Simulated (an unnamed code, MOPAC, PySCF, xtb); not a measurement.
Noncovalent pair: H2 (SMILES [H][H]) (first 2 atoms) with C3H6O (SMILES CC(C)=O); geometry from B3LYP-D3(BJ)/def2-TZVP, rigid monomers moved along the line of their centres of mass till H2···O6 is 2.96 Å.
(charge 0, multiplicity 1):
```xyz
12

H     -0.348    -0.232    -0.370
H     -0.255    -0.432     0.342
C      0.539    -0.233     5.522
C      0.350     0.066     4.051
C      0.412     1.521     3.647
O      0.158    -0.814     3.244
H      1.531     0.096     5.844
H     -0.188     0.322     6.119
H      0.431    -1.300     5.703
H      0.314     1.618     2.569
H     -0.391     2.078     4.139
H      1.353     1.967     3.976
```

Monomers are frozen at their geometry in the pair; levels with a basis set take the counterpoise correction. Rows marked so take none.

Frozen-core correlation. Rows in 6-31G* carry no dispersion term and start afresh at each structure (6-31G* with six Cartesian d functions). MP2/6-31G* freezes PySCF's default core. The state that PM7 reach isn't checked; PM7 holds dispersion and hydrogen-bond terms.

Codes used: unnamed code (Gaussian orbitals); MOPAC for PM7 (differences of heats of formation); PySCF for 6-31G* rows, the dispersion terms; xtb for the GFN methods. Values without a source in brackets are computed.

| level | interaction energy (kcal/mol) |
|---|---|
| GFN-FF | -0.29 |
| PM7 | -0.18 |
| GFN2-xTB | -0.54 |
| HF/aug-cc-pVDZ | -0.32 |
| B3LYP/6-31G* | -0.22 |
| B3LYP-D4/def2-TZVPPD | -0.72 |
| PBE0-D3(BJ)/def2-TZVPPD | (withheld) |
| MP2/6-31G* (no counterpoise) | (withheld) |
| CCSD/aug-cc-pVDZ | -0.57 |

Problem. Complete the blanks.

Solution. 
- PBE0-D3(BJ)/def2-TZVPPD, interaction energy (kcal/mol): -0.84
- MP2/6-31G* (no counterpoise), interaction energy (kcal/mol): -0.95

The unnamed code is a program for electronic structure.
